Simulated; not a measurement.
The structure below was handed to an optimiser as a first guess. C2H11NSi2 (intended: SMILES C[SiH2][SiH2]CN), torsions set: C1-Si2-Si3-C4 = 120 deg, Si2-Si3-C4-N5 = 120 deg, H6-C1-Si2-Si3 = 180 deg.

```xyz
16

C     -2.5649     1.0794    -0.5924
Si    -0.8672     0.5463    -1.1541
Si     0.5216     0.5421     0.5951
C      1.2142    -1.1764     0.8592
N      2.6674    -1.1539     0.7456
H     -3.2567     1.0822    -1.4595
H     -2.9382     0.3726     0.1769
H     -2.5076     2.0997    -0.1609
H     -0.3700     1.4834    -2.1719
H     -0.9395    -0.8074    -1.7229
H      1.6224     1.4858     0.3515
H     -0.2200     0.9559     1.7951
H      0.9256    -1.5148     1.8769
H      0.7776    -1.8714     0.1092
H      3.0205    -2.1007     1.0144
H      2.9148    -1.0230    -0.2622
```
Charge 0, spin multiplicity 1.

Q: Where does a relaxation with PBE0/def2-TZVP, restricted take it?

A: After 43 energy evaluations the energy has fallen by 0.411 eV and the intended bonds are there. The end point (C1): minimum. The set torsions now read 179, 175, -180°.

Final geometry:
Distances (Å): C1–Si2 1.879, C1–H6 1.092, C1–H7 1.092, C1–H8 1.092, Si2–Si3 2.347, Si2–H9 1.493, Si2–H10 1.493, Si3–C4 1.891, Si3–H11 1.495, Si3–H12 1.490, C4–N5 1.458, C4–H13 1.095, C4–H14 1.102, N5–H15 1.013, N5–H16 1.012; angles (°): Si2–C1–H6 110.7, Si2–C1–H7 110.8, Si2–C1–H8 110.8, H6–C1–H7 108.2, H6–C1–H8 108.2, H7–C1–H8 108.1, C1–Si2–Si3 112.2, C1–Si2–H9 109.8, C1–Si2–H10 109.8, Si3–Si2–H9 109.1, Si3–Si2–H10 109.0, H9–Si2–H10 106.8, Si2–Si3–C4 112.1, Si2–Si3–H11 109.0, Si2–Si3–H12 110.0, C4–Si3–H11 108.4, C4–Si3–H12 110.1, H11–Si3–H12 107.1, Si3–C4–N5 110.8, Si3–C4–H13 106.9, Si3–C4–H14 109.0, N5–C4–H13 108.8, N5–C4–H14 114.8, H13–C4–H14 106.2, C4–N5–H15 111.2, C4–N5–H16 110.9, H15–N5–H16 107.1.

Another start of this set ends 0.022 eV lower at this level (same bonds; that end against this one: another conformation, C–Si–Si–C torsions 41° against 179°; C1). Bonds are judged by distance (1.2 times the sum of covalent radii, 1.32 for bridging hydrogen, 1.5 where pieces are held stiffly; atoms across a flat four-ring of two O, N, S or halogen bridges, and doubly bridged s-block atoms, are not joined).
